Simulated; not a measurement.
Species: CaF, charge 0, doublet. CaF (SMILES [F][Ca], doublet).
B3LYP-D3(BJ)/def2-TZVP minimum from the program:
```xyz
2

Ca     0.0000     0.0000    -0.6086
F      0.0000     0.0000     1.3525
```
Charge 0, spin multiplicity 2.

Total energies in def2-TZVPP, 9 correlated electrons, 10 frozen orbitals. Radicals and triplets start from unrestricted determinants; spin-orbit coupling is neglected. Cores are frozen in correlated methods (noble-gas shells, and filled d and f shells in the p block). No relativity. The spin of CaF ([F][Ca], doublet) was assumed, and the state is the lowest solution found for it.

```tsv
method	program	energy (Eh)	minus CCSDT(Q) (mEh)
HF	unnamed code	-776.30677	282.00
MP2	unnamed code	-776.58361	5.17
CCSD	unnamed code	-776.58083	7.95
CCSD(T)	unnamed code	-776.58841	0.36
CCSDT(Q)	unnamed code	-776.58877	0.00
```

Rough core times of the program's runs on a shared machine: CCSD(T) under 20 s, CCSDT(Q) 90 s.
